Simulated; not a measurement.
Reactions of C2H7BOSi (`B[SiH2]C=CO`).

Computed with an electronic-structure code on PBE0-D4/def2-TZVP structures; ΔE is electronic, products minus reactants. CBS: MP2 limit from def2 TZ/QZ plus the TZ coupled-cluster correction, frozen cores. This one scheme is used for every species, atoms too. Double bonds are as drawn, so ΔE can hold a change between cis and trans. Open shells (•) are unrestricted, without spin–orbit coupling. Spin–orbit coupling would lower the free atoms: a little for B, C, O, Si. One conformer a species, not always the lowest. Close contacts that the SMILES don't draw, and that count in the energies: Cl···B 2.25 Å in `B[SiH2][SiH](C)Cl`.

| reaction | CCSD(T)/CBS(def2) (eV) |
| --- | --- |
| `B[SiH2]/C=C/O` + `OCO[SiH3]` → `O/C=C/[SiH2][SiH3]` + `BOCO` | -0.98 |
| `B[SiH2]/C=C/O` + HCl → `O/C=C/[SiH2]Cl` + BH₃ | ? |
| `B[SiH2]/C=C/O` + H₂O → `O/C=C/[SiH2]O` + BH₃ | -1.21 |
| `B[SiH2]/C=C/O` → `B/C=C/O` + `[SiH2]` | ? |
| `B[SiH2]/C=C/O` + H₂S → `BS` + `O/C=C/[SiH3]` | -1.38 |
| `B[SiH2]/C=C/O` → B• + 2 C• + 7 H• + O• + Si• | 45.11 |
| `B[SiH2]/C=C/O` + `N=CO` → `BOC=N` + `O/C=C/[SiH3]` | -1.52 |
| `B[SiH2]/C=C/O` → `C=C(O)B[SiH3]` | -0.37 |
| `B[SiH2]/C=C/O` → `CC1([SiH3])BO1` | -1.32 |
| `B[SiH2]/C=C/O` + `CO[SiH](C)Cl` → `B[SiH2][SiH](C)Cl` + `CO/C=C/O` | ? |

Q: Fill in the missing values. (Best estimate.)

A: The calculation gave: `B[SiH2]/C=C/O` + HCl → `O/C=C/[SiH2]Cl` + BH₃: -1.30 eV; `B[SiH2]/C=C/O` → `B/C=C/O` + `[SiH2]`: +1.64 eV; `B[SiH2]/C=C/O` + `CO[SiH](C)Cl` → `B[SiH2][SiH](C)Cl` + `CO/C=C/O`: +1.94 eV.

Largest T1 diagnostic: 0.015, for `BOC=N`.

Wall times of runs on species here (2 to 13 atoms): PBE0-D4/def2-TZVP vibrational analysis (12 runs), 0.8 s to 2.4 min each; PBE0-D4/def2-TZVP relaxation (21 runs), 0.6 to 91 s each. They ran on 2 to 4 threads of various AMD EPYC, Arm Neoverse and Intel Xeon processors (where recorded). Some hosts were shared with other jobs. The program was a development build.
